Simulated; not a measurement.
Results of a calculation; reference values are marked as such.
Isoelectronic series with 9 electrons, all held in the configuration [He] 2s2 2p5, which need not be the ground one along the series. Level of theory: Dirac Kohn-Sham, PBE, spin-unpolarised, spherical densities, point nucleus; open shells fill j = l - 1/2 first (a radial shooting solver on a logarithmic mesh with Libxc functionals). Total energies (hartree) and orbital eigenvalues (eV):

\begin{tabular}{lrrrrr}
ion & E (hartree) & 2p3/2 & 2p1/2 & 2s1/2 & 1s1/2 \\ \hline
F & -99.74517 & -11.0861 & -11.1497 & -29.8951 & -663.3396 \\
Cl8+ & -433.56393 & -376.8128 & -378.6844 & -435.0310 & -2960.836 \\
Mn16+ & -1012.26862 & -1181.640 & -1192.968 & -1288.280 & -7040.480 \\
As24+ & -1841.57542 & -2424.274 & -2463.617 & -2599.524 & -12943.65 \\
Nb32+ & -2930.19888 & -4107.069 & -4209.678 & -4388.527 & -20737.88 \\
In40+ & -4290.24044 & -6233.754 & -6458.596 & -6683.603 & -30517.74 \\
La48+ & -5937.9740 & -8809.263 & -9247.977 & -9523.450 & -42410.90 \\
Tb56+ & -7895.0562 & -11839.73 & -12628.54 & -12960.21 & -56587.66 \\
Ta64+ & -10190.4007 & -15332.51 & -16668.72 & -17064.26 & -73275.79 \\
Tl72+ & -12863.1722 & -19296.20 & -21462.10 & -21931.93 & -92784.28 \\
Ac80+ & -15967.8065 & -23740.66 & -27139.82 & -27698.52 & -115542.9 \\
Bk88+ & -19582.9985 & -28676.91 & -33892.83 & -34561.56 & -142173.2 \\
Db96+ & -23829.3157 & -34116.94 & -42015.29 & -42826.72 & -173626.0 \\
\end{tabular}

Timing: 13 timed runs behind this took 0.05 to 0.06 s of wall time each (median 0.05 s), on one thread (processor not recorded).
